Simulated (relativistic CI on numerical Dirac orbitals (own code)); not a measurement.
**Es86+: q coefficients and field-shift factors**

Method of calculation: Dirac-Coulomb-Breit CI, KLI orbitals optimised for each configuration, derivatives by finite differences, unscaled Slater integrals, QED left out (own radial code, finite nucleus).

CI space (outside the closed core [Ne]): 3s2.3p, 3s2.3d, 3s.3p2, 3p3, 3s.3p.3d, 3p.3d2, 3s.3d2, 3p2.3d. Levels of other configurations are missing.

With x = (α/α₀)² − 1 an excitation energy changes as ω = ω₀ + qx; K = 2q/ω₀ is the relative enhancement. Terms are leading LS components, so labels can repeat. The field-shift factor is F = δν/δ⟨r²⟩ for the transition from the lowest level.

Lowest level 3s2.3p 2P°_1/2.

```
           Level  ω₀ (cm⁻¹)   q (cm⁻¹)  F (GHz/fm²)
   3s.3p2 4P_1/2    2337992     959300       -83300
  3s2.3p 2P°_3/2   12428773   1.87e+07       -14900
   3s.3p2 4P_3/2   14371470  1.954e+07       -95200
   3s.3p2 2D_5/2   14598659  1.957e+07       -96800
   3s2.3d 2D_3/2   14745451   1.93e+07       -64800
   3s.3p2 2P_1/2   14962051  1.962e+07       -97500
   3s2.3d 2D_3/2   15305731  1.929e+07       -49100
3s.3p.3d 4F°_3/2   16831917  1.978e+07      -101000
3s.3p.3d 4F°_5/2   17071932  1.978e+07       -97000
     3p3 2P°_3/2   17129449  2.024e+07      -146000
3s.3p.3d 4D°_1/2   17419289  1.991e+07       -96900
   3s2.3d 2D_5/2   17602114  2.161e+07       -14800
3s.3p.3d 2P°_3/2   17610029  2.021e+07      -125000
3s.3p.3d 4P°_5/2   19586914  2.246e+07       -96400
   3p2.3d 2D_3/2   19629423  2.076e+07      -179000
3s.3p.3d 2F°_7/2   19778734  2.249e+07       -96700
3s.3p.3d 2F°_5/2   19899858  2.253e+07       -96900
3s.3p.3d 2P°_3/2   19935650  2.253e+07       -98200
   3p2.3d 2D_5/2   22353363  2.348e+07      -179000
   3s.3p2 4P_5/2   26930644  3.828e+07      -111000
   3s.3p2 2S_1/2   27384146  3.833e+07      -111000
   3s.3p2 2P_3/2   27471153  3.833e+07      -112000
     3p3 2D°_5/2   29289090  3.872e+07      -141000
```

At this charge energies of transitions that change n are usually good to better than 1 %, and those within a shell (Δn = 0) to a few per cent.

Problem. Which transition from the lowest level has the largest |K|?

Solution. 3s2.3p 2P°_3/2 at 12428773 cm⁻¹, K = 3.01.
